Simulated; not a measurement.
Ir I, 77 electrons, occupied as [Xe] 4f14 5d6.5 6s2 6p0.5 (fractional occupations, a model configuration). All-electron calculation, Dirac Kohn-Sham, PW91, spin-unpolarised, spherical densities, finite nucleus; open shells are shared between the two j in proportion to 2j + 1; Fermi nuclear charge, rms radius 5.4032 fm. Program: a radial shooting solver on a logarithmic mesh with Libxc functionals.

Radial electron density D(r) = 4 pi r^2 rho(r):

```
   r/bohr * D(r) (the largest magnitude, 141, reaches the edge; | marks zero)
 0.002772 |              *
 0.003253 |                 *
 0.003817 |                     *
  0.00448 |                         *
 0.005257 |                             *
 0.006169 |                                 *
 0.007239 |                                    *
 0.008496 |                                       *
  0.00997 |                                         *
   0.0117 |                                          *
  0.01384 |                                          *
  0.01624 |                                        *
  0.01906 |                                      *
  0.02237 |                                     *
  0.02625 |                                      *
   0.0308 |                                         *
  0.03614 |                                             *
  0.04242 |                                                   *
  0.04978 |                                                      *
  0.05841 |                                                      *
  0.06855 |                                                  *
  0.08044 |                                             *
   0.0944 |                                          *
   0.1117 |                                            *
    0.131 |                                                 *
   0.1538 |                                                  *
   0.1805 |                                             *
   0.2118 |                                    *
   0.2485 |                            *
   0.2916 |                           *
   0.3422 |                              *
   0.4016 |                                *
   0.4713 |                            *
   0.5531 |                    *
   0.6491 |             *
   0.7617 |         *
    0.901 |       *
    1.057 |      *
    1.241 |    *
    1.456 |   *
    1.709 | *
    2.005 | *
    2.353 |*
    2.762 |*
    3.241 *
    3.803 *
    4.463 *
    5.237 *
    6.195 *
     7.27 *
    8.532 *
    10.01 *
    11.75 *
    13.79 *
```

D(r) has 4 maxima, at r = 0.0119, 0.0535, 0.149, 0.392 bohr, and minima at 0.0231, 0.0959, 0.278 bohr, inside which lie 2.02, 11.05, 30.05 electrons.

Cost: the calculation behind this took 0.21 s of wall time on one thread (processor not recorded).
